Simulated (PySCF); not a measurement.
**Telling isomers of C5H4F5P apart by NMR**

[PySCF 2.14.0 with density-fitted response routines: shielding tensors at PBE0/pcSseg-1 (GIAO); GFN2-xTB geometry; no relativistic terms; single conformer; one averaged value for each set of equivalent atoms; gas phase]

Referencing at the same level of theory: TMS for ¹H and ¹³C. Splittings of carbon signals by F and P are missing where no couplings were computed. Where no couplings were computed, multiplicities follow the n + 1 count of equivalent neighbours, and m marks all less simple cases (inequivalent or close neighbours, rings, F or P nearby). Shifts are as computed. Against solution values, carbons near 30 ppm lie about +3 ppm off and those near 130 ppm about +5 ppm. Of 1211 compounds with measured shifts, 218 miss one by over three times the rms of a fit or turn the order of signals round; such compounds aren't used in these exercises.

(1) Tabulate the signals of `C#CP(C)C(F)(F)C(F)(F)F`, `CC1=CP1C(F)(F)C(F)(F)F` and their relative energies.

(2) What is the quickest way to tell C#CP(C)C(F)(F)C(F)(F)F from CC1=CP1C(F)(F)C(F)(F)F?

Results:

(1) 
```tsv
SMILES	carbon types	δC	δH	E rel. (kcal/mol)
C#CP(C)C(F)(F)C(F)(F)F	3×C 1×CH 1×CH3	129.4, 128.3, 105.9, 83.5, 9.6	2.58 (m, 1H), 1.73 (m, 3H)	7.2
CC1=CP1C(F)(F)C(F)(F)F	3×C 1×CH 1×CH3	142.7, 128.9, 126.9, 114.1, 17.0	7.45 (m, 1H), 2.76 (m, 3H)	0.0
```

Energies are electronic energies at PBE0/pcSseg-1 on these geometries, without zero-point or thermal terms, each for the one conformer computed, which needn't be the lowest.

(2) Both give the same number of carbon signals, with the same numbers of each carbon type, so the positions decide. The first has an alkyne carbon (C) at 83.5 ppm, the second a fully substituted alkene carbon (C) at 142.7 ppm. Their most deshielded carbons lie at 129.4 and 142.7 ppm. In the proton spectra the most deshielded non-exchanging signals are 2.58 (m, 1H) and 7.45 (m, 1H).

Of two timed runs behind this (PBE0/pcSseg-1 NMR shielding; inputs of 15 atoms), the shorter took 66 s of wall time and the longer 95 s, on one thread of Arm Neoverse N1 (where recorded). Some hosts were shared, so the times are rough.
